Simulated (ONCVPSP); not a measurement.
## Lr, ONCV: configuration errors across variants

Lr, optimised norm-conserving Vanderbilt (ONCV), made with ONCVPSP 4.0.1 (PBE, scalar-relativistic). Core [Xe] 4f14 5d10 6s2, reference 5f14 6p6 7s2 7p1. Waves: 7s: rc 3.05 bohr, ncon 3, nbas 6, qcut 2.1 1/bohr, 2 projectors, debl 2.6 Ha; 6p+7p: rc 2.65 bohr, ncon 4, nbas 8, qcut 4.9 1/bohr, 2 projectors; d scattering state at 0.32 Ha: rc 3.05 bohr, ncon 4, nbas 7, qcut 3.1 1/bohr, 3 projectors, debl 1.4 Ha; 5f: rc 1.15 bohr, ncon 5, nbas 10, qcut 16.8 1/bohr, 2 projectors, debl 3.6 Ha. Local part: polynomial inside 0.80 bohr (lpopt 5, dvloc0 0 Ha). Core correction: polynomial model core, fcfact 0.4.

In the d channel the program set the typed energies aside and used -0.108, 1.292, 2.692 Ha.

All-electron excitation energies from the reference (eV): (1) 5f14 6p6 7s2 7p0 3.862; (2) 5f14 6p6 7s1 7p0 18.679; (3) 5f14 6p6 6d1 7s1 7p1 3.675.

3 further variants failed, have other tests or too few solved ones, and are left out.

A true bound ghost makes a file unfit for plane-wave use even where its test errors are small: the radial tests pick states by their node count and pass the ghost by.

Errors AE − PS in meV (a dash: test not solved or not reliable):

```csv
change,(1),(2),(3),bound ghosts,GHOST(+) flags above zero
base,-2.7,-13,+10,"s, p, d",s
s: qcut 1.4; p: qcut 3.2; d: qcut 2; f: qcut 10.8,-2.7,-20,+34,"s, p, d","s, p, f"
s: qcut 1.6; p: qcut 3.7; d: qcut 2.3; f: qcut 12.7,-2.8,-17,+30,"s, p, d",s
s: qcut 2; p: qcut 4.6; d: qcut 2.9; f: qcut 15.8,-2.7,-14,+15,"s, p, d",s
s: qcut 2.2; p: qcut 5; d: qcut 3.2; f: qcut 17.3,-2.7,-13,+7.5,"s, p, d",s
s: qcut 2.4; p: qcut 5.6; d: qcut 3.5; f: qcut 19.1,-2.8,-12,+0.6,"s, p, d",s
```

Problem. Give the same row for: s: qcut 1.8; p: qcut 4.1; d: qcut 2.6; f: qcut 14.1.

Solution. -2.7, -15, +23; bound ghosts: s, p, d; GHOST(+) flags above zero: s.

Time and hardware: 7 timed runs behind this took 5.9 to 6 s of wall time each (median 5.9 s), on one thread (processor not recorded).
